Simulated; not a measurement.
Reactions of C4H6O, SMILES `CC#COC`.

Isolated molecules relaxed with PBE0-D4/def2-TZVP; ΔE leaves out vibrations. CBS: MP2 limit from def2 TZ/QZ plus the TZ coupled-cluster correction, frozen cores. This one scheme is used for every species. Triplets are unrestricted, without spin–orbit coupling. Each species was taken in one conformer, which may not be the lowest.

Problem. Order these by ΔE at CCSD(T)/CBS, lowest first. (An estimate is asked.)
A. `CC#COC` + `O[SiH3]` → `COC#CO[SiH3]` + CH₄
B. `CC#COC` + `N=C=CO` → `COC=C=N` + `CC#CO`
C. `CC#COC` → `[CH2]` (triplet) + `CC#CO`
D. `CC#COC` + `O[SiH2]S[SiH2]Cl` → `CO[SiH2]S[SiH2]Cl` + `CC#CO`
E. `CC#COC` + `CC(C)N` → `CNC(C)C` + `C#COC`
F. `CC#COC` + CH₃NH₂ → `CC#CNC` + CH₃OH
G. `CC#COC` + `N#C[SiH](F)Cl` → `C[Si](F)(Cl)C#N` + `C#COC`

Solution. G (-49.1 kJ/mol), F (-37.2 kJ/mol), B (+1.0 kJ/mol), D (+18.2 kJ/mol), E (+47.1 kJ/mol), A (+85.5 kJ/mol), C (+393.7 kJ/mol).

Largest T1 diagnostic: 0.014, for `N=C=CO`.

Wall times of runs on species here: PBE0-D4/def2-TZVP vibrational analysis (12 runs), 1.7 s to 3.5 min each. They ran on 2 to 4 threads of various AMD EPYC, Arm Neoverse and Intel Xeon processors (where recorded), plus one NVIDIA H100 GPU for one of the runs. Some shared hosts and GPUs; development build.
